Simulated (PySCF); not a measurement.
Isomers of C4H13NSn. The calculation used PySCF, PBE0-D3(BJ)/def2-SVP geometry optimisation, gas phase, def2 core potentials past Kr. One conformer each; no zero-point energy, no entropy. No frequencies were run at this level. Point groups hold within 0.08 Å.

Question: Order them by energy at this level, lowest first, and give relative energies in kcal/mol.
A. `[CH3][SnH2][NH]C(C)C` (SnH2Me(NHiPr))
B. SnH2Me(NMeEt) (`[CH3][SnH2][N](C)CC`)
C. SnMe3(NHMe) (`C[NH][Sn]([CH3])([CH3])[CH3]`)
D. `CC[N]([SnH3])CC` (SnH3(NEt2))
E. SnH3(NHtBu), `C(C)([NH][SnH3])(C)C`
F. `[H][Sn]([CH3])([CH3])[NH]CC` (SnHMe2(NHEt))

Answer: C (0.0), F (1.8), A (3.9), E (5.7), B (12.0), D (15.3).

Neighbours under 2.5 kcal/mol apart (C[NH][Sn]([CH3])([CH3])[CH3] and [H][Sn]([CH3])([CH3])[NH]CC; [H][Sn]([CH3])([CH3])[NH]CC and [H][Sn]([H])([CH3])[NH]C(C)C; [H][Sn]([H])([CH3])[NH]C(C)C and [H][Sn]([H])([H])[NH]C(C)(C)C) can change places with a better method, another conformer or zero-point energy.

```csv
SMILES,E (Eh),E rel (kcal/mol),dipole (D),point group,"A, B, C (MHz)"
C[NH][Sn]([CH3])([CH3])[CH3],-428.88259,0.0,0.91,–,"2362, 1531, 1516"
[H][Sn]([CH3])([CH3])[NH]CC,-428.87980,1.8,0.38,C1,"3360, 1208, 1052"
[H][Sn]([H])([CH3])[NH]C(C)C,-428.87640,3.9,0.88,C1,"4200, 1033, 956.7"
[H][Sn]([H])([H])[NH]C(C)(C)C,-428.87356,5.7,0.74,C1,"4234, 899.2, 898.8"
[H][Sn]([H])([CH3])[N](C)CC,-428.86351,12.0,0.62,C1,"3577, 1200, 990.3"
[H][Sn]([H])([H])[N](CC)CC,-428.85821,15.3,0.31,C1,"2523, 1170, 874.2"
```

Question: How do the relative energies change in single points at PBE0/pcSseg-1 (def2-TZVP on Sn) (no added dispersion term) on the same geometries?

Answer: 
| SMILES | PBE0-D3(BJ)/def2-SVP (kcal/mol) | PBE0/pcSseg-1 (def2-TZVP on Sn) (kcal/mol) | shift |
| --- | --- | --- | --- |
| C[NH][Sn]([CH3])([CH3])[CH3] | 0.0 | 0.0 | 0.0 |
| [H][Sn]([CH3])([CH3])[NH]CC | 1.8 | 3.6 | +1.8 |
| [H][Sn]([H])([CH3])[NH]C(C)C | 3.9 | 7.8 | +3.9 |
| [H][Sn]([H])([H])[NH]C(C)(C)C | 5.7 | 11.5 | +5.8 |
| [H][Sn]([H])([CH3])[N](C)CC | 12.0 | 16.4 | +4.4 |
| [H][Sn]([H])([H])[N](CC)CC | 15.3 | 21.7 | +6.4 |

Each column counts from its own lowest isomer. The order is unchanged; the largest shift is 6.4 kcal/mol.

Wall times with 19 atoms in the input: PBE0/pcSseg-1 Sn:def2-TZVP NMR shielding (6 runs), 86 s to 1.9 min each; PBE0-D3(BJ)/def2-SVP geometry optimisation (6 runs), 3.5 to 5.6 min each. They ran on one thread of AMD EPYC or Intel Xeon at 2.5 GHz. The times give a sense of scale, and aren't a controlled comparison. The hosts were shared with other jobs.
